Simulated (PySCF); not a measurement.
Si(H)(F)(Et)(OH) (C2H7FOSi), SMILES CC[SiH](O)F. Heavy atoms are numbered as in [SiH:1]([OH:2])([F:3])[CH2:4][CH3:5]. Hydrogens are named by the atom that carries them.

Geometry: PBE0-D3(BJ)/def2-SVP. This is a generated structure with no PubChem entry under its InChIKey; it may be hypothetical. One conformer was computed; it need not be the lowest.

Method: PBE/def2-TZVP (PySCF).

ESP charges are fitted to the potential on shells at 1.4 to 2.0 van der Waals radii. Atomic charges (e), one atom of each kind:

| atom | meta-Löwdin | IAO | Mulliken | ESP fit |
|---|---|---|---|---|
| Si1 (SiH) | 1.20 | ___ | 0.59 | 0.69 |
| O2 (OH) | -0.72 | -0.77 | -0.48 | -0.64 |
| F3 | -0.49 | ___ | -0.30 | -0.32 |
| C4 (CH2) | -0.48 | ___ | -0.32 | -0.20 |
| C5 (CH3) | -0.34 | ___ | -0.35 | -0.25 |
| H on Si1 | -0.12 | -0.16 | -0.06 | -0.08 |
| H on O2 | 0.35 | 0.37 | 0.31 | 0.42 |
| H on C4 | 0.12 | 0.15 | 0.12 | 0.07 |
| H on C5 | 0.12 | 0.14 | 0.12 | 0.07 |

**Question.** Complete the blanks. (Estimate from the structure and the level; the computed values follow.)

**Answer.** 
- Si1 (SiH), IAO: 1.36
- F3, IAO: -0.53
- C4 (CH2), IAO: -0.60
- C5 (CH3), IAO: -0.42

Computed Mayer and Wiberg (Löwdin basis) orders of the bonds:
```csv
bond,Mayer,Wiberg
Si1–O2,1.23,1.70
Si1–F3,1.12,1.70
Si1–C4,1.00,1.13
C4–C5,0.99,1.33
```
